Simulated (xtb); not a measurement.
Sc (SMILES [Sc]), doublet (GFN-xTB shapes and energies of metal compounds can be far from the true ones).

The xtb input:
```
$ xtb mol.xyz --gfn 2 --uhf 1 --ohess --json

# file mol.xyz
1

Sc     0.00000000     0.00000000     0.00000000
```

Question: Predict the total energy at the end of the optimisation from GFN2-xTB.

Answer: -1.708367 Ry
